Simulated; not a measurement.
C₈H₈N₂S, SMILES Cn1cccc1-c1cncs1. Atoms are numbered in the order given.

```xyz
19

C     -1.5273     1.8588    -0.1401
N     -1.7229     0.4240    -0.1935
C     -2.9468    -0.1876    -0.3131
C     -2.7638    -1.5592    -0.3007
C     -1.3710    -1.7899    -0.1712
C     -0.7382    -0.5492    -0.1052
C      0.6797    -0.2850     0.0629
C      1.5818    -1.0399     0.7893
N      2.8908    -0.6510     0.7312
C      3.0381     0.3971    -0.0206
S      1.5653     0.9940    -0.7460
H     -0.8406     2.1265     0.6758
H     -2.4955     2.3419     0.0459
H     -1.1157     2.2524    -1.0837
H     -3.8543     0.4064    -0.3968
H     -3.5476    -2.3089    -0.3847
H     -0.8593    -2.7495    -0.1507
H      1.2924    -1.8971     1.3989
H      3.9877     0.9062    -0.1996
```
Charge 0, spin multiplicity 1.

Geometry optimised at B3LYP-D3(BJ)/def2-SVP. The structure was generated by enumeration, and PubChem lists no compound with its InChIKey, so it may never have been made. Other conformers were not sampled.

Two levels are set side by side: PBE-D3(BJ)/def2-SVP and B3LYP-D3(BJ)/def2-SVP. Each level has its own optimised geometry; the coordinates shown are those of the second. Differences are taken from unrounded values.

```csv
quantity,B3LYP-D3(BJ),PBE-D3(BJ),PBE-D3(BJ) minus B3LYP-D3(BJ)
mean bond length (Å),1.308,1.314,0.006
bond C1–N2 (Å),1.449,1.450,0.001
bond N2–C3 (Å),1.373,1.377,0.004
bond N2–C6 (Å),1.387,1.393,0.006
bond C3–C4 (Å),1.384,1.392,0.008
bond C4–C5 (Å),1.418,1.419,0.001
bond C5–C6 (Å),1.394,1.404,0.010
bond C6–C7 (Å),1.452,1.451,-0.001
bond C7–C8 (Å),1.382,1.396,0.013
bond C7–S11 (Å),1.753,1.756,0.003
bond C8–N9 (Å),1.367,1.367,0.000
bond N9–C10 (Å),1.298,1.308,0.010
bond C10–S11 (Å),1.747,1.754,0.007
bond C1–H12 (Å),1.099,1.108,0.008
bond C1–H13 (Å),1.098,1.106,0.008
bond C1–H14 (Å),1.102,1.110,0.008
bond C3–H15 (Å),1.088,1.096,0.008
```

Exact exchange shortens and stiffens bonds; PBE has none. Differences between two approximate levels are no errors against the true value.
